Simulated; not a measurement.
The numbers below are computed, except where a source is named.
Polarisability of the manganese ion Mn+, [Ar] 3d5 4s1, at imaginary frequency. Level of theory: scalar-relativistic Kohn-Sham, LB94 model potential, spin-polarised, spherical densities, finite nucleus; open shells are filled with parallel spins first; Fermi nuclear charge, rms radius 3.7057 fm (a radial shooting solver on a logarithmic mesh with Libxc functionals). Response by self-consistent Sternheimer equations with the Hartree and adiabatic LDA kernel, the relativistic mass of each level held fixed and spin-orbit coupling left out.

| w (hartree) | alpha1(iw) (bohr^3) |
|---|---|
| 0.00266 | 22.47 |
| 0.0143 | 22.39 |
| 0.0360 | 21.97 |
| 0.0697 | 20.71 |
| 0.118 | 18.15 |
| 0.186 | 14.43 |
| 0.280 | 10.48 |
| 0.413 | 7.179 |
| 0.605 | 4.801 |
| 0.892 | 3.174 |
| 1.35 | 2.038 |
| 2.12 | 1.205 |
| 3.59 | 0.5991 |
| 6.94 | 0.2192 |
| 17.5 | 0.04639 |

Static values: alpha1 = 22.47 bohr^3 (3.330 angstrom^3; uncoupled 31.45). C6 = 106.8, triple-dipole C9 = 1645 atomic units. One-pole (London) frequency 4 C6 / (3 alpha1^2) = 0.282 hartree, against 0.644 for minus the highest occupied eigenvalue.

Timing: the calculation behind this needed 0.6 s of wall time on one thread (processor not recorded).
